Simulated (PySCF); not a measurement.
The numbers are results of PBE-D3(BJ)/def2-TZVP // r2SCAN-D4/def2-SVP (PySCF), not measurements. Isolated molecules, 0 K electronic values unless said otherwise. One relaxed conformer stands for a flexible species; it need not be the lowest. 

Reference species: [Zr(Cl)4] (neutral, multiplicity 1).

- HOMO = -8.34 eV
- mean distance from the central atom to its bonded neighbours = 2.330 Å

Changed species: [Zr(OCH3)4] (4 of 4 Cl replaced by OCH3; the reference has 0 of 4 Cl replaced by OCH3).

Q: What does the change do to the HOMO and mean distance from the central atom to its bonded neighbours?

A: the HOMO increases by 2.33 eV, to -6.01 eV; the mean distance from the central atom to its bonded neighbours decreases by 0.391 Å, to 1.939 Å.
